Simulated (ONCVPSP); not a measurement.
**Debugging a pseudopotential input (osmium (Os), ONCVPSP 4.0.1)**

Command:

```bash
oncvpsp.x < Os.dat > Os.out
```

Input:

```
# ATOM AND REFERENCE CONFIGURATION
# atsym  z   nc   nv     iexc    psfile
  Os 76.00    9    5        4      upf
#
#   n    l    f
    1    0    2.00
    2    0    2.00
    2    1    6.00
    3    0    2.00
    3    1    6.00
    3    2   10.00
    4    0    2.00
    4    1    6.00
    4    2   10.00
    4    3   14.00
    5    0    2.00
    5    1    6.00
    5    2    6.00
    6    0    2.00
#
# PSEUDOPOTENTIAL AND OPTIMIZATION
# lmax
    3
#
#   l,   rc,      ep,       ncon, nbas, qcut
    0    1.50    0.00    4    7    8.10
    1    1.45    0.00    4    8    7.80
    2    2.45    0.00    7    8    6.40
    3    0.50    0.00    4    7   23.30
#
# LOCAL POTENTIAL
# lloc, lpopt,  rc(5),   dvloc0
    4    5    0.35    0.00
#
# VANDERBILT-KLEINMAN-BYLANDER PROJECTORs
# l, nproj, debl
    0    2    3.90
    1    2    0.80
    2    2    0.90
    3    2    1.20
#
# MODEL CORE CHARGE
# icmod, fcfact, rcfact
    0    0.00    0.00
#
# LOG DERIVATIVE ANALYSIS
# epsh1, epsh2, depsh
   -5.00    5.00    0.04
#
# OUTPUT GRID
# rlmax, drl
    6.00    0.01
#
# TEST CONFIGURATIONS
# ncnf
    4
# nvcnf
#   n    l    f
    5
    4    3   14.00
    5    0    2.00
    5    1    6.00
    5    2    6.00
    6    0    1.00
#
    5
    4    3   14.00
    5    0    2.00
    5    1    6.00
    5    2    6.00
    6    0    0.00
#
    5
    4    3   14.00
    5    0    2.00
    5    1    6.00
    5    2    5.00
    6    0    0.00
#
    6
    4    3   14.00
    5    0    2.00
    5    1    6.00
    5    2    6.00
    6    0    1.00
    6    1    1.00
#
```

This is an input that runs to its end, with one change: ncon of l = 2 set to 7. The unchanged file is no sound one. Note: ghosts flagged at negative energy: s at -2924.1 eV, s at -361.9 eV, p at -1500.5 eV, d at -642.2 eV; GHOST(+) flagged for p at 229.0 eV. A true bound ghost makes a file unfit for plane-wave use.

**Question.** How does the run end?

**Answer.** The program refuses the input: "test_data: must have 3 <= ncon <= 5, l= 2".

```
ONCVPSP  (Optimized Norm-Conservinng Vanderbilt PSeudopotential)
scalar-relativistic version 4.0.1

test_data: must have 3 <= ncon <= 5, l=   2
test_data: must have ncon+3 <= nbas <= ncon+5, l=   2
 for nproj=2
ERROR: test_data found   2 ERROR; stopping
```
